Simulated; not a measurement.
Question: Name a neutral molecule of C, F, O, S, Si and H with HOMO energy (B3LYP/def2-TZVPP) between -7.70 and -7.40 eV and ideal-gas entropy at 298 K and 1 bar (rigid rotor, harmonic PBE0-D4/def2-TZVP) between 352 and 368 J/(mol·K) (PBE0-D4/def2-TZVP geometry).

Answer: `O[SiH](S)CF` (-7.47 eV, 362 J/(mol·K)); `C[Si](O)(F)S` (-7.43 eV, 362 J/(mol·K)). Other molecules can fit too; these were computed, each in one conformer that needn't be the lowest.

B3LYP here is the variant with VWN-RPA as its local correlation; programs differ in this.

Wall-clock times of runs on species here: PBE0-D4/def2-TZVP vibrational analysis (2 runs), 2 to 2.2 min each. They ran on 4 threads of Arm Neoverse V1 or Arm Neoverse V2. Shared hosts; development build.
